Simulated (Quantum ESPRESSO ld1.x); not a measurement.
Pa, configuration [Hg] 5f2 6p5.5 6d1.5 7s2 (fractional occupations, a model configuration). All-electron calculation, scalar-relativistic Kohn-Sham, PBEsol, spin-unpolarised, spherical densities, point nucleus. Program: ld1.x of Quantum ESPRESSO 7.5.

Normalised radial functions P(r) = r R(r), r in bohr:

r,5s,6s
0.0008913,0.1327,0.0595
0.001227,0.1622,0.0727
0.00169,0.1950,0.0875
0.002328,0.2293,0.1028
0.003206,0.2608,0.1170
0.004415,0.2822,0.1265
0.006079,0.2817,0.1263
0.008305,0.2449,0.1098
0.01144,0.1532,0.0685
0.01575,-0.0023,-0.0013
0.02169,-0.2041,-0.0918
0.02987,-0.3837,-0.1721
0.04114,-0.4148,-0.1854
0.05665,-0.1749,-0.0767
0.07801,0.2886,0.1315
0.1074,0.6059,0.2704
0.148,0.2942,0.1218
0.2038,-0.5269,-0.2473
0.2806,-0.8327,-0.3486
0.3864,0.0662,0.1079
0.5321,1.2428,0.5456
0.7328,1.3912,0.2066
1.009,0.7123,-0.6185
1.379,0.1863,-0.9909
1.899,0.0212,-0.7074
2.615,0.0009,-0.2719
3.601,0.0000,-0.0553
4.959,0.0000,-0.0052
6.829,0.0000,-0.0002
9.404,0.0000,0.0000
12.95,0.0000,0.0000

5s: eigenvalue -295.86 eV, 4 radial nodes at r = 0.0157, 0.0645, 0.167, 0.380 bohr, <r> = 0.682 bohr, 90 % of the charge inside 0.962 bohr. 6s: eigenvalue -46.730 eV, 5 radial nodes at r = 0.0157, 0.0643, 0.165, 0.365, 0.796 bohr, <r> = 1.50 bohr, 90 % of the charge inside 2.13 bohr.

The run behind this took 0.97 s (wall time) on one thread (processor not recorded).
